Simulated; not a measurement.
Task: Numerical settings for neutral einsteinium, [Rn] 5f11 7s2. All-electron calculation, scalar-relativistic Kohn-Sham, r2SCAN, spin-polarised, spherical densities, finite nucleus; open shells are filled with parallel spins first (spin-orbit coupling, left out, can overturn this in heavy ions); meta-GGA in the generalised Kohn-Sham scheme; Fermi nuclear charge, rms radius 5.85 fm (estimated from 0.836 A^(1/3) + 0.57 fm). Program: a radial shooting solver on a logarithmic mesh with Libxc functionals. The defaults (mesh step 0.008 in ln r, mesh end at 40 bohr or more with all orbitals vanishing there, Anderson mixing 0.5 over 9 steps, residual threshold near 1e-9 with the energy settled to 1e-9 hartree or 1e-11 of itself, here a cap of 73 iterations) give E = -33798.599 hartree and 5f at -3.393 eV in 24 iterations. Run on one thread of a shared host, so times are rough (Intel(R) Xeon(R) Platinum 8488C): 0.55 s of CPU time, 0.55 s wall, 24 iterations on 2440 mesh points. One setting is changed at a time: mesh step in ln r 0.005; mesh step in ln r 0.12; mesh step in ln r 0.03; mesh end (bohr) 8; mesh end (bohr) 1; residual threshold 0.1; residual threshold 1e-16; mixing 0.2; linear mixing, mixing 0.05; linear mixing, mixing 0.8; mixing history 20; iteration cap 8. Which runs fail to converge, and which converge to a wrong energy?

Result: Not converged within the cap: mesh step in ln r 0.12; residual threshold 1e-16; linear mixing, mixing 0.05; linear mixing, mixing 0.8; iteration cap 8. Settled on a wrong energy, with an occupied level pushed above zero by the early mesh end: mesh end (bohr) 1 (+501 hartree). Apart from these: settings that end as converged yet miss the energy by more than 1 mhartree: mesh end (bohr) 8 (+0.013 hartree).
